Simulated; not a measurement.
Kinetic energies: the exact non-interacting value of the Kohn-Sham orbitals and orbital-free approximations, in hartree. Species: Cu [Ar] 3d10 4s1; N [He] 2s2 2p3; S5+ [Ne] 3s1. All-electron calculation, non-relativistic Kohn-Sham, exchange-only LDA, spin-polarised, spherical densities, point nucleus. Program: a radial shooting solver on a logarithmic mesh with Libxc functionals. Every spin shell is full or empty, so the densities are truly spherical. Functionals are evaluated on that one density, not self-consistently.

functional	Cu	N	S5+
exact	1635.24	53.7093	388.845
Thomas-Fermi	1529.5	48.764	360.48
von Weizsacker	815.57	43.429	241.00
TF + vW	2345.0	92.193	601.48
TF + vW/9	1620.1	53.589	387.26
TF + vW/5	1692.6	57.450	408.68
LC94	1632.6	53.747	389.83
APBEK	1634.1	53.791	390.29
revAPBEK	1638.1	54.133	391.74
Perdew 92	1620.3	53.599	387.31
Thakkar	1625.5	53.794	389.05
Pearson	1613.0	51.988	382.86
LKT	2020.8	77.757	511.75
PG1	1940.5	74.032	488.91
DePristo-Kress	1631.3	53.297	389.61
Ernzerhof	1626.5	54.360	390.10

Cost: 3 timed runs behind this needed 0.09 to 0.17 s of wall time each, on one thread (processor not recorded).
